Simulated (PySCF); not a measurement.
## 3-Hydroxypyridine: calculation and literature

Geometry:
```csv
atom,x (Å),y (Å),z (Å)
O1,2.071,0.561,-0.336
C2,0.821,0.117,-0.111
C3,-0.260,0.948,-0.412
C4,-1.544,0.473,-0.173
C5,-1.707,-0.809,0.355
N6,-0.679,-1.602,0.642
C7,0.547,-1.153,0.415
H8,2.703,-0.121,-0.082
H9,-0.075,1.943,-0.823
H10,-2.415,1.093,-0.394
H11,-2.708,-1.208,0.553
H12,1.381,-1.828,0.660
```

Method: PBE0/pcSseg-1 with gauge-including orbitals, geometry from PBE0-D3(BJ)/def2-SVP, in PySCF 2.14.0 with density-fitted response routines (one conformer, no solvent, non-relativistic Hamiltonian).

Reference values: estimated from measurements, as parent shift plus tabulated substituent increment (solution, not stated per compound (mostly CDCl3 or CCl4); Pretsch, Buehlmann, Badertscher, Structure Determination of Organic Compounds, 4th ed. (2009)).
```csv
atoms,quantity,reference,computed,"computed, scaled"
C2,δ 13C,155.0,157.4,151.5
C5,δ 13C,141.2,147.0,141.4
C7,δ 13C,139.1,139.7,134.4
C4,δ 13C,124.9,129.3,124.4
C3,δ 13C,123.5,125.5,120.7
```

Computed shifts are σ(ref) − σ with the named reference compound (TMS for H and C) calculated as an isolated molecule at the same level. The measured values may be among those fitted. Scaled to experiment by linear calibration (H and C: mostly CDCl3 data, vs TMS): 13C: δ = 177.62 − 0.967σ (rms 1.9 ppm, 903 shifts, 2.3 ppm with the 23 outliers that the fit left out). A few per cent of atoms miss by over 2 rms, more outside the fitted compound classes.

Q: How far are the unscaled 13C shifts from the references?

A: Mean signed difference +3.04 ppm, mean absolute 3.04 ppm over 5 comparisons; the largest is +5.8 ppm at C5 (aromatic CH next to a ring nitrogen).

5 of the 10 published NMR values on file for this molecule are compared.

Cost: the PBE0/pcSseg-1 NMR shielding run behind this (12 atoms in its input) took 13 s (wall time) on one thread (processor not recorded).
